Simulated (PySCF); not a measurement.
These are PBE-D3(BJ)/def2-SVP // PBE0-D3(BJ)/def2-SVP (PySCF) values and carry that method's errors. All species are isolated molecules in the gas phase. One relaxed conformer stands for a flexible species; it need not be the lowest. Delta-SCF ions had no search for a lower state. Excitations are Tamm–Dancoff values on a coarser integration grid. The basis has no diffuse functions, so Rydberg states are missing or too high. In the def2 sets, heavy atoms carry core potentials.

Reference species: [(CF3CH2Sn)3O(OH)3(HCO2)3]+ (charge +1, multiplicity 1).

```yaml
HOMO–LUMO gap: 4.95 eV
vertical electron affinity (Delta-SCF): 3.56 eV
T1 excitation (TDA): 4.85 eV
```

After one change: the HOMO–LUMO gap hardly moves; the vertical electron affinity (Delta-SCF) decreases by 0.37 eV; the T1 excitation (TDA) hardly moves.

What was changed between the two runs? The new species is one of these.
(A) [(CF3Sn)3O(OH)3(HCO2)3]+
(B) [(i-C3H7Sn)3O(OH)3(HCO2)3]+
(C) [(CH3Sn)3O(OH)3(HCO2)3]+

C, [(CH3Sn)3O(OH)3(HCO2)3]+
